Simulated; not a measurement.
Tb(CH2SiH3)3 (C3H15Si3Tb). The state is a septet with charge 0. Geometry r2SCAN-D4/def2-SVP, basis def2-TZVP.

Cartesian coordinates in Å:
```
Tb -0.071 0.199 -0.317
C 1.726 1.116 0.933
Si 1.905 2.531 -0.225
H 1.491 1.420 1.967
H 2.599 0.438 0.937
H 0.821 2.228 -1.311
H 1.486 3.875 0.273
H 3.144 2.642 -1.052
C -2.074 0.241 0.890
Si -2.095 -0.618 2.542
H -2.364 1.304 1.031
H -2.843 -0.221 0.235
H -1.706 -2.061 2.387
H -1.095 0.004 3.473
H -3.413 -0.610 3.264
C 0.470 -2.009 -1.000
Si 0.266 -1.585 -2.775
H 1.506 -2.280 -0.727
H -0.220 -2.797 -0.651
H -0.908 -2.169 -3.490
H -0.096 -0.062 -2.724
H 1.471 -1.587 -3.660
```

```
run  HOMO (eV)  LUMO (eV)
  A      -6.62      -1.62
  B      -9.31       1.05
  C      -5.00      -4.14
  D      -4.70      -2.91
```

In the def2 sets Tb takes a core potential; there is no spin–orbit coupling. With an open 4f shell the SCF may have ended on a state above the lowest.

HOMO and LUMO are taken over both spins.

Problem. The runs used HF, PBE, PBE0, r2SCAN. Estimate which is which.

Solution. A PBE0 (25 % exact exchange); B HF (100 % exact exchange); C PBE (0 % exact exchange); D r2SCAN (0 % exact exchange). Exact exchange lowers occupied and raises empty levels; among semilocal functionals meta-GGAs tend to open the gap a little, and such runs are hard to tell apart. The gap grows from 0.86 eV (PBE) to 10.36 eV (HF).

Timing: 4 timed runs behind this (inputs of 22 atoms) took 91 s to 5.6 min of wall time each, on 4 threads of Arm Neoverse V1. For example: r2SCAN-D4/def2-TZVP single point, 3.5 min. Launch command: `dft run in.yaml --threads 4 --pin off --events-out ev --progress --plain --max-ram 6963MiB`. The hosts were shared with other jobs. The program was a development build.
